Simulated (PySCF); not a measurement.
Isomers of C6H4F4, one GFN2-xTB conformer each. Single-point energies are computed at PBE0/pcSseg-1 (PySCF, gas phase, no added dispersion term), electronic only.

Question: Rank them by PBE0/pcSseg-1 energy, lowest first (kcal/mol).
A. `[F:1][C:2]([F:3])=[C:4]([F:5])[C@@:6]1([F:7])[C@@H:8]2[CH2:9][C@H:10]12` with C2–C4–C6–F7 -1°
B. `FC1=C(C(F)(F)F)C=CC1`
C. `CC1=C(F)C/1=C\C(F)(F)F`

Answer: B (0.0), C (45.4), A (63.2).

As drawn, the highest has a three-membered ring, which the lowest lacks. GFN2-xTB itself gives, in the same order: 0.0, 48.6, 54.3. Both levels put the same isomer lowest; measured from each level's own lowest isomer, the values differ by up to 8.9 kcal/mol (FC(F)=C(F)[C@@]1(F)[C@@H]2C[C@@H]21: 54.3 against 63.2).

Question: Which frontier levels, dipoles and rotational constants go with these structures?

Answer: 
```tsv
SMILES	HOMO (eV, PBE0/pcSseg-1)	LUMO (eV)	dipole (D)	A, B, C (MHz)
FC1=C(C(F)(F)F)C=CC1	-7.03	-1.23	3.69	2143, 1114, 844.3
CC1=C(F)C/1=C\C(F)(F)F	-6.83	-0.44	5.57	2392, 730.2, 621.8
FC(F)=C(F)[C@@]1(F)[C@@H]2C[C@@H]21	-7.34	0.10	2.38	2755, 938.8, 736.8
```

Cost: 3 timed runs behind this (PBE0/pcSseg-1 NMR shielding; inputs of 14 atoms) took 23 to 33 s of wall time each, on one thread of Arm Neoverse V1 or Arm Neoverse V2 (where recorded). Some hosts were shared, so the times are rough.
